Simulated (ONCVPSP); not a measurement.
# Configuration tests for americium (ONCV)

ONCVPSP 4.0.1 input, shortened (lines: element, Z, core and valence counts, functional; n l f; lmax; l rc ep ncon nbas qcut; lloc lpopt rc5 dvloc0; l nproj debl; icmod fcfact rcfact), PBE, scalar-relativistic:

```
  Am 95.00   13    5        4      upf
    1    0    2.00
    2    0    2.00
    2    1    6.00
    3    0    2.00
    3    1    6.00
    3    2   10.00
    4    0    2.00
    4    1    6.00
    4    2   10.00
    4    3   14.00
    5    0    2.00
    5    1    6.00
    5    2   10.00
    5    3    7.00
    6    0    2.00
    6    1    6.00
    7    0    1.00
    7    1    1.00
    3
    0    2.30    0.00    4    8    6.40
    1    3.35    0.00    4    8    4.70
    2    2.50    0.23    3    7    4.40
    3    1.20    0.00    4    7   10.00
    4    5    0.85    4.00
    0    2    3.60
    1    2    2.70
    2    2    1.70
    3    2    0.75
    1    0.55    0.00
```

In the d channel the program set the typed energies aside and used 0.050, 1.750 Ha.

Energies are relative to the spin-unpolarised reference configuration 5f7 6s2 6p6 7s1 7p1; without spin polarisation the order of configurations can differ from experiment.

(1) Give the all-electron excitation energy and the error of the potential for: 5f7 6s2 6p6 7s2 7p0; 5f7 6s2 6p6 7s1 7p0; 5f7 6s2 6p6 7s0 7p0; 5f7 6s2 6p6 7s0 7p1.

Levels in the configuration 5f7 6s2 6p6 7s1 7p0:

```
level  all-electron (eV)  pseudo (eV)
   5f             -8.806       -8.809
   6s            -57.161      -57.163
   6p            -29.197      -29.198
   7s             -9.034       -9.033
```

Note: ghosts flagged at negative energy: s at -558.4 eV, p at -230.2 eV, d at -34.3 eV; GHOST(+) flagged for s at 110.8 eV. A true bound ghost makes a file unfit for plane-wave use.

Results:

(1)

```csv
valence configuration,charge,ΔE all-electron (eV),error AE − PS (meV)
5f7 6s2 6p6 7s2 7p0,0,-3.066,+2.4
5f7 6s2 6p6 7s1 7p0,+1,3.327,-2.4
5f7 6s2 6p6 7s0 7p0,+2,15.203,-9.2
5f7 6s2 6p6 7s0 7p1,+1,7.330,-4.8
```

Cost: the ONCVPSP run behind this took 9 s of wall time on one thread (processor not recorded).
